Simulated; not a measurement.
Molecule: Be$_{2}$ (charge 0, singlet). 
Structure (B3LYP-D3(BJ)/def2-TZVP minimum search):
```xyz
2

Be     0.0000     0.0000    -1.3100
Be     0.0000     0.0000     1.3100
```

Quantity: vertical ionisation energy (to the doublet state of charge +1; each state is the SCF solution reached for its spin; the UHF <S^2> is 1.01 for the doublet (pure: 0.75); for the doublet T1 is 0.086; for the singlet the Hartree-Fock reference is unstable and T1 is 0.026), in eV. Correlated levels leave the core frozen unless marked. Open shells are spin-unrestricted. Spin-orbit coupling is left out. Non-relativistic. CBS(X,Y): correlation extrapolated as X^-3; Hartree-Fock from the larger set.

```csv
level,program,vertical ionisation energy (eV)
SVWN5/def2-TZVPD,unnamed code,7.28
r2SCAN/def2-TZVPD,unnamed code,6.98
B3LYP/def2-TZVPD,unnamed code,7.24
PBE0/def2-TZVPD,unnamed code,7.14
```

Question: Predict the CCSD(T)/CBS(def2-TZVPPD,def2-QZVPPD) result.

Answer: 7.59 eV, so PBE0/def2-TZVPD differs from it by -0.45 eV.
